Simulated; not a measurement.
Reaction (redistribution): `[Cl][GeH2][NH][SiH](Cl)Cl` + `CO[SiH3]` → `[SiH3]O[SiH](Cl)Cl` + `C[NH][GeH2][Cl]`

Program: an electronic-structure code. Geometries: PBE0-D4/def2-TZVP. ΔE: electronic, gas phase. CCSD(T)/CBS adds triple-zeta CCSD(T) − MP2 to the extrapolated MP2 energy (def2 sets, frozen cores). DFT in def2-TZVPP. B3LYP here is the variant with VWN-RPA as its local correlation; programs differ in this. For Ge outer-core shells are correlated without core-valence functions, which leaves a few kJ/mol of doubt a bond. Scalar relativity is left out up to krypton. Each species was taken in one conformer, which may not be the lowest.

`[Cl][GeH2][NH][SiH](Cl)Cl`:

Cartesian coordinates in Å:
```
Cl 0.672 -0.669 -2.778
Ge 0.178 0.883 -1.362
N 0.521 0.293 0.337
Si -0.306 -0.853 1.282
Cl -0.603 -0.129 3.173
Cl -2.103 -1.206 0.383
H -1.305 1.189 -1.541
H 1.131 2.052 -1.627
H 1.424 0.581 0.687
H 0.391 -2.140 1.445
```

`CO[SiH3]`:

```xyz
9

C     0.449   -1.202    0.455
O     0.563    0.200    0.528
Si   -0.366    1.206   -0.377
H    -0.557   -1.539    0.734
H     1.165   -1.641    1.152
H     0.673   -1.572   -0.552
H     0.038    2.585   -0.021
H    -1.813    0.998   -0.087
H    -0.152    0.963   -1.832
```

`[SiH3]O[SiH](Cl)Cl`:

```xyz
9

Si   -0.866   -0.551   -1.222
O    -0.399   -0.254    0.331
Si    0.681    0.439    1.298
Cl    2.516   -0.402    1.014
Cl    0.815    2.431    0.882
H    -2.084   -1.392   -1.160
H     0.217   -1.267   -1.939
H    -1.162    0.732   -1.904
H     0.281    0.264    2.700
```

`C[NH][GeH2][Cl]`:

Z-matrix (Å, degrees):
```
C
N 1 1.452
H 1 1.097 2 114.0
H 1 1.093 2 110.1 3 121.9
H 1 1.093 2 109.5 3 -120.6
Ge 2 1.813 1 119.8 3 73.1
H 2 1.010 1 112.3 3 -64.1
Cl 6 2.179 2 112.1 1 -61.6
H 6 1.530 2 109.0 1 -179.1
H 6 1.531 2 108.6 1 54.2
```

Task: Is it downhill or uphill in electronic energy at CCSD(T)/CBS, and by how much? (Estimate.)

Result: Computed: Downhill: ΔE = -73.0 kJ/mol.

Task: What do these levels give: r2SCAN-D4, B2PLYP, PBE, PBE0, B3LYP, HF/def2-TZVPP, SCS-MP2/def2-TZVPP, CCSD(T)/def2-TZVPP, HF/def2-QZVPP, MP2/def2-QZVPP, HF/CBS(def2), MP2/CBS(def2)? (Estimate.)

Result: the program gave: r2SCAN-D4 -72.4, B2PLYP -74.2, PBE -70.3, PBE0 -71.4, B3LYP -75.1, HF/def2-TZVPP -77.9, SCS-MP2/def2-TZVPP -72.9, CCSD(T)/def2-TZVPP -71.2, HF/def2-QZVPP -79.1, MP2/def2-QZVPP -73.8, HF/CBS(def2) -79.3, MP2/CBS(def2) -74.2 kJ/mol.

Largest T1 diagnostic among the species: 0.011.

The D4 term adds +3.9 kJ/mol with B3LYP and +2.1 kJ/mol with PBE0; it sums over pairs of atoms, weighted by their polarisabilities, and B3LYP, whose exchange is more repulsive, gets the larger term. In def2-TZVPP, CCSD(T) changes the Hartree–Fock value by +6.7 kJ/mol (the triples alone add +1.5 kJ/mol) and MP2 changes it by +5.6 kJ/mol.

Wall-clock times of runs on species here (9 to 10 atoms): PBE0-D4/def2-TZVPP single point (4 runs), 2.3 to 2.7 s each on 2 to 4 threads, plus one NVIDIA H100 GPU for one of the runs; r2SCAN-D4/def2-TZVPP single point (4 runs), 2.4 to 4.3 s each on 2 to 4 threads, plus one NVIDIA H100 GPU for one of the runs; MP2/def2-QZVPP single point (4 runs), 4.3 to 16 s each on 2 to 4 threads, plus one NVIDIA H100 GPU for one of the runs; PBE0-D4/def2-TZVP relaxation (4 runs), 15 to 23 s each on 2 to 4 threads, plus one NVIDIA H100 GPU for one of the runs; CCSD(T)/def2-TZVPP single point (4 runs), 6.5 to 78 s each on 2 to 4 threads, plus one NVIDIA H100 GPU for one of the runs; PBE0-D4/def2-TZVP vibrational analysis (3 runs), 80 s to 1.8 min each on 2 to 4 threads. They ran on AMD EPYC 7R13 or Intel Xeon at 2.8 GHz (where recorded). Some hosts and some GPUs were shared with other jobs. The program was a development build.
